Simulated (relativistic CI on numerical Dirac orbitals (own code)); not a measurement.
Energy levels of Bh C

These numbers are calculated, not measured: Dirac-Coulomb-Breit CI, KLI orbitals optimised for each configuration, QED by a radiative potential, unscaled Slater integrals (own radial code, finite nucleus).

Configurations in the expansion (outside the closed core 1s2): 2s²2p⁴, 2s2p⁵, 2p⁶, 2s²2p³3s, 2s²2p³3p, 2s²2p³3d, 2p⁵3s, 2p⁵3p, 2s2p⁴3s, 2p⁵3d, 2s2p⁴3p, 2s²2p³4s, 2s²2p³4p, 2s2p⁴3d, 2s²2p³4d, 2s²2p²3s², 2s²2p³4f, 2s²2p²3s3p, 2s²2p³5s, 2s²2p²3s3d, 2s²2p³5p, 2s²2p²3p², 2s²2p³5d, 2s²2p³5f, 2s²2p³5g, 2s²2p²3p3d, 2s²2p²3d², 2s2p³3s², 2s2p⁴4s, 2s2p⁴4p, 2s2p³3s3p, 2s2p⁴4d, 2s2p⁴4f, 2s2p³3s3d, 2s2p³3p², 2s2p³3p3d. Levels of other configurations are missing.

The lowest level is 2s²2p⁴ ³P2, with 67 % of that term; Hund's rules for 2s²2p⁴ give ³P with J = 2, in agreement.

| No. | Configuration | Term | J | E (eV) | % | Landé g | Lifetime (s) | jj configuration (%) |
| --- | --- | --- | --- | --- | --- | --- | --- | --- |
| 1 | 2s²2p⁴ | ³P | 2 | 0.0 | 67 | 1.257 |  | 2p3/2^2 (100) |
| 2 | 2s²2p⁴ | ¹S | 0 | 109.9 | 66 |  | 3.13e-03 | 2p3/2^2 (100) |
| 3 | 2s²2p⁴ | ³P | 1 | 8616.9 | 100 | 1.434 | 1.69e-13 | 2p1/2 2p3/2^3 (100) |
| 4 | 2s²2p⁴ | ¹D | 2 | 8628.8 | 67 | 1.076 | 3.70e-13 | 2p1/2 2p3/2^3 (100) |
| 5 | 2s2p⁵ | ³P° | 2 | 9351.2 | 100 | 1.412 | 1.89e-15 | 2s 2p3/2^3 (100) |
| 6 | 2s2p⁵ | ¹P° | 1 | 9503.1 | 66 | 1.104 | 7.85e-16 | 2s 2p3/2^3 (100) |
| 7 | 2s²2p⁴ | ³P | 0 | 17350.3 | 66 |  | 5.84e-14 | 2p3/2^4 (100) |
| 8 | 2s²2p³3s | ³P° | 2 | 17418.8 | 50 | 1.432 | 1.18e-15 | 2p3/2 3s (100) |
| 9 | 2s²2p³3s | ¹P° | 1 | 17435.0 | 33 | 1.084 | 5.08e-16 | 2p3/2 3s (100) |
| 10 | 2s²2p³3p | ³D | 2 | 17640.6 | 26 | 1.099 | 4.78e-14 | 2p3/2 3p1/2 (100) |
| 11 | 2s²2p³3p | ³P | 1 | 17642.7 | 33 | 1.417 | 6.93e-14 | 2p3/2 3p1/2 (100) |
| 12 | 2s2p⁵ | ³P° | 0 | 18013.5 | 100 |  | 9.33e-16 | 2s 2p1/2 2p3/2^4 (100) |
| 13 | 2s2p⁵ | ³P° | 1 | 18056.3 | 66 | 1.206 | 9.13e-16 | 2s 2p1/2 2p3/2^4 (100) |
| 14 | 2p⁶ | ¹S | 0 | 18924.3 | 99 |  | 4.68e-16 | closed (99) |
| 15 | 2s²2p³3p | ³D | 3 | 20134.2 | 52 | 1.279 | 1.06e-14 | 2p3/2 3p3/2 (100) |
| 16 | 2s²2p³3p | ³P | 1 | 20136.6 | 34 | 1.282 | 1.07e-14 | 2p3/2 3p3/2 (100) |
| 17 | 2s²2p³3p | ³P | 2 | 20186.0 | 46 | 1.278 | 1.06e-14 | 2p3/2 3p3/2 (100) |
| 18 | 2s²2p³3p | ³P | 0 | 20233.5 | 67 |  | 8.42e-15 | 2p3/2 3p3/2 (100) |
| 19 | 2s²2p³3d | ³D° | 2 | 20321.0 | 33 | 1.006 | 1.15e-15 | 2p3/2 3d3/2 (100) |
| 20 | 2s²2p³3d | ³F° | 3 | 20330.7 | 27 | 1.017 | 2.59e-15 | 2p3/2 3d3/2 (100) |
| 21 | 2s²2p³3d | ³D° | 1 | 20340.2 | 37 | 1.019 | 5.01e-16 | 2p3/2 3d3/2 (100) |
| 22 | 2s²2p³3d | ³P° | 0 | 20354.9 | 66 |  | 1.65e-14 | 2p3/2 3d3/2 (100) |
| 23 | 2s²2p³3d | ³F° | 4 | 20826.8 | 52 | 1.203 | 3.48e-13 | 2p3/2 3d5/2 (100) |
| 24 | 2s²2p³3d | ³D° | 2 | 20846.5 | 34 | 1.183 | 2.09e-16 | 2p3/2 3d5/2 (100) |
| 25 | 2s²2p³3d | ³D° | 3 | 20867.3 | 49 | 1.190 | 9.28e-17 | 2p3/2 3d5/2 (100) |
| 26 | 2s²2p³3d | ¹P° | 1 | 20892.8 | 31 | 1.096 | 1.36e-16 | 2p3/2 3d5/2 (100) |
| 27 | 2s²2p³3s | ⁵S° | 2 | 26029.5 | 54 | 1.541 | 2.44e-15 | 2p1/2 2p3/2^2 3s (100) |
| 28 | 2s²2p³3s | ³D° | 3 | 26044.7 | 100 | 1.252 | 1.81e-15 | 2p1/2 2p3/2^2 3s (100) |
| 29 | 2s²2p³3s | ³S° | 1 | 26049.8 | 55 | 1.258 | 5.17e-16 | 2p1/2 2p3/2^2 3s (100) |
| 30 | 2s²2p³3s | ¹D° | 2 | 26063.4 | 68 | 0.968 | 5.48e-16 | 2p1/2 2p3/2^2 3s (100) |
| 31 | 2s²2p³3s | ³P° | 1 | 26155.8 | 51 | 1.208 | 1.02e-15 | 2p1/2 2p3/2^2 3s (77) |
| 32 | 2s²2p³3s | ³P° | 0 | 26156.0 | 100 |  | 1.16e-15 | 2p1/2 2p3/2^2 3s (100) |
| 33 | 2s²2p³4s | ³P° | 2 | 26157.3 | 50 | 1.437 | 1.12e-15 | 2p3/2 4s (100) |
| 34 | 2s²2p³4s | ¹P° | 1 | 26164.7 | 25 | 1.118 | 6.74e-16 | 2p3/2 4s (77) |
| 35 | 2s²2p³3p | ⁵P | 1 | 26239.5 | 46 | 1.593 | 6.69e-14 | 2p1/2 2p3/2^2 3p1/2 (100) |
| 36 | 2s²2p³3p | ³F | 2 | 26243.6 | 32 | 1.145 | 2.89e-14 | 2p1/2 2p3/2^2 3p1/2 (97) |
| 37 | 2s²2p³4p | ³D | 2 | 26245.8 | 25 | 1.105 | 1.54e-15 | 2p3/2 4p1/2 (97) |
| 38 | 2s²2p³4p | ³P | 1 | 26246.7 | 33 | 1.411 | 1.48e-15 | 2p3/2 4p1/2 (100) |
| 39 | 2s²2p³3p | ³F | 3 | 26251.4 | 44 | 1.030 | 5.84e-14 | 2p1/2 2p3/2^2 3p1/2 (100) |
| 40 | 2s²2p³3p | ³P | 2 | 26354.8 | 48 | 1.253 | 3.18e-14 | 2p1/2 2p3/2^2 3p1/2 (99) |
| 41 | 2s²2p³3p | ³D | 1 | 26357.5 | 74 | 0.579 | 6.19e-14 | 2p1/2 2p3/2^2 3p1/2 (100) |
| 42 | 2s²2p³3p | ³P | 0 | 26465.0 | 66 |  | 3.23e-14 | 2p1/2 2p3/2^2 3p1/2 (99) |
| 43 | 2s2p⁴3s | ⁵P | 3 | 26665.5 | 68 | 1.478 | 2.18e-15 | 2s 2p3/2^2 3s (100) |
| 44 | 2s2p⁴3s | ³P | 2 | 26724.4 | 57 | 1.310 | 5.34e-16 | 2s 2p3/2^2 3s (99) |
| 45 | 2s2p⁴3s | ³S | 1 | 26861.6 | 66 | 1.917 | 7.04e-16 | 2s 2p3/2^2 3s (100) |
| 46 | 2s2p⁴3s | ¹P | 1 | 26876.9 | 37 | 0.928 | 3.59e-16 | 2s 2p3/2^2 3s (100) |
| 47 | 2s2p⁴3p | ³D° | 3 | 26894.9 | 41 | 1.256 | 3.24e-16 | 2s 2p3/2^2 3p1/2 (100) |
| 48 | 2s2p⁴3s | ³P | 2 | 26896.6 | 59 | 1.314 | 7.68e-16 | 2s 2p3/2^2 3s (100) |
| 49 | 2s2p⁴3p | ⁵P° | 2 | 26901.4 | 28 | 1.513 | 7.34e-16 | 2s 2p3/2^2 3p1/2 (100) |
| 50 | 2s2p⁴3s | ¹S | 0 | 26939.6 | 66 |  | 7.45e-16 | 2s 2p3/2^2 3s (99) |
| 51 | 2s2p⁴3p | ³P° | 1 | 27084.1 | 50 | 1.252 | 2.86e-16 | 2s 2p3/2^2 3p1/2 (100) |
| 52 | 2s2p⁴3p | ³D° | 2 | 27089.3 | 31 | 1.001 | 3.49e-16 | 2s 2p3/2^2 3p1/2 (100) |
| 53 | 2s2p⁴3p | ³P° | 1 | 27089.3 | 33 | 1.261 | 2.49e-16 | 2s 2p3/2^2 3p1/2 (100) |
| 54 | 2s2p⁴3p | ³P° | 0 | 27090.6 | 77 |  | 1.69e-15 | 2s 2p3/2^2 3p1/2 (100) |
| 55 | 2s²2p³4p | ³D | 3 | 27269.7 | 52 | 1.287 | 5.41e-15 | 2p3/2 4p3/2 (100) |
| 56 | 2s²2p³4p | ³P | 1 | 27271.9 | 34 | 1.289 | 6.04e-15 | 2p3/2 4p3/2 (100) |
| 57 | 2s²2p³4p | ³P | 2 | 27288.7 | 46 | 1.285 | 5.10e-15 | 2p3/2 4p3/2 (100) |
| 58 | 2s²2p³4p | ³P | 0 | 27307.2 | 67 |  | 4.60e-15 | 2p3/2 4p3/2 (99) |
| 59 | 2s²2p³4d | ³D° | 2 | 27340.2 | 33 | 1.015 | 1.33e-15 | 2p3/2 4d3/2 (100) |
| 60 | 2s²2p³4d | ³F° | 3 | 27343.4 | 27 | 1.024 | 1.49e-15 | 2p3/2 4d3/2 (100) |
| 61 | 2s²2p³4d | ³D° | 1 | 27347.0 | 37 | 1.025 | 9.56e-16 | 2p3/2 4d3/2 (100) |
| 62 | 2s²2p³4d | ³P° | 0 | 27352.5 | 66 |  | 1.82e-15 | 2p3/2 4d3/2 (100) |
| 63 | 2s²2p³4d | ³F° | 4 | 27557.6 | 52 | 1.211 | 1.44e-15 | 2p3/2 4d5/2 (100) |
| 64 | 2s²2p³4d | ³D° | 2 | 27564.5 | 34 | 1.194 | 4.42e-16 | 2p3/2 4d5/2 (100) |
| 65 | 2s²2p³4d | ³D° | 3 | 27571.8 | 49 | 1.200 | 2.35e-16 | 2p3/2 4d5/2 (100) |
| 66 | 2s²2p³4d | ¹P° | 1 | 27581.8 | 31 | 1.121 | 3.18e-16 | 2p3/2 4d5/2 (100) |
| 67 | 2s²2p³4f | ³F | 3 | 27591.8 | 33 | 0.960 | 6.74e-16 | 2p3/2 4f5/2 (100) |
| 68 | 2s²2p³4f | ³G | 4 | 27594.9 | 27 | 0.998 | 6.69e-16 | 2p3/2 4f5/2 (100) |
| 69 | 2s²2p³4f | ³F | 2 | 27595.5 | 44 | 0.872 | 6.67e-16 | 2p3/2 4f5/2 (100) |
| 70 | 2s²2p³4f | ³D | 1 | 27601.3 | 61 | 0.525 | 6.72e-16 | 2p3/2 4f5/2 (100) |

Energies count from the lowest computed level; ° marks odd parity; lifetimes are radiative, by E1, M1, E2, M2 decay to levels of this space only. Filled j subshells are mostly left out of the jj labels.

The mean weight of the leading LS term, summed over parents, in these 70 levels is 52 %, and that of the leading jj configuration (from the same eigenvectors) 99 %, so jj coupling describes them better and the LS labels are nominal.

At this charge energies of transitions that change n are usually good to better than 1 %, and those within a shell (Δn = 0) to a few per cent.

LS names give the leading component of a level, which can be under half, so a name can repeat, a term be missing and a line seem to break the LS rules.

Timing: the calculation behind this needed 4.2 s (wall time) on one thread (processor not recorded).
